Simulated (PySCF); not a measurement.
Vertical excitation energies

Species: C2H10BOP.
InChI=1S/C2H10BOP/c1-2-4-3-5/h2-3H2,1,5H3

Method: TDDFT B3LYP/def2-SVPD, vertical, gas phase, core orbitals frozen in the response (PySCF). Geometry: PBE0-D3(BJ)/def2-SVP, one conformer, isolated molecule. Torsions of this conformer, `[CH3:1][CH2:2][O:3][BH2-:4][PH3+:5]`: C1–C2–O3–B4 178°, C2–O3–B4–P5 -176°.

**Question.** Predict the UV-vis stick spectrum at this level.

**Answer.** 

```json
{"state": "S1", "λ (nm)": "233.5", "E (eV)": "5.31", "f": "0.0010", "main configurations (H = HOMO, L = LUMO)": "H→L+1 (88%), H→L (11%)"}
{"state": "S2", "λ (nm)": "230.5", "E (eV)": "5.38", "f": "0.0014", "main configurations (H = HOMO, L = LUMO)": "H→L (88%), H→L+1 (11%)"}
{"state": "S3", "λ (nm)": "215.1", "E (eV)": "5.76", "f": "0.027", "main configurations (H = HOMO, L = LUMO)": "H→L+2 (98%)"}
{"state": "S4", "λ (nm)": "205.3", "E (eV)": "6.04", "f": "0.019", "main configurations (H = HOMO, L = LUMO)": "H→L+3 (99%)"}
{"state": "S5", "λ (nm)": "188.1", "E (eV)": "6.59", "f": "0.0007", "main configurations (H = HOMO, L = LUMO)": "H→L+4 (96%)"}
{"state": "S6", "λ (nm)": "186.9", "E (eV)": "6.63", "f": "0.020", "main configurations (H = HOMO, L = LUMO)": "H-1→L+1 (96%)"}
```

The lowest singlet comes at 234 nm (512 kJ/mol) in the ultraviolet; it is very weak; its leading configuration is HOMO→LUMO+1 (88%). The strongest level in the table is S3 at 5.76 eV (215 nm, f = 0.027). Löwdin shares by element: HOMO oxygen 51%, boron 13%, carbon 9% or more, hydrogen 8% or more (atoms not listed hold the other 19%); LUMO hydrogen 36% or more, phosphorus 30%, boron 13% (atoms not listed hold the other 21%). Weighted by f, the mean energy of these states is 6.08 eV. The oscillator strengths of these states sum to 0.070; summed over the whole spectrum of an exact calculation they would give the number of electrons, 50 (Thomas–Reiche–Kuhn). Orbital energies (eV): HOMO-3 -8.80, HOMO-2 -8.58, HOMO-1 -7.69, HOMO -6.35, LUMO -0.18, LUMO+1 -0.05, LUMO+2 0.22. The window holds the lowest 6 singlets.

The TDDFT B3LYP/def2-SVPD run behind this (15 atoms in its input) took 27 s of wall time on one thread of Intel Xeon Platinum 8259CL, with a peak memory of 0.76 GiB. The host was shared with other jobs.
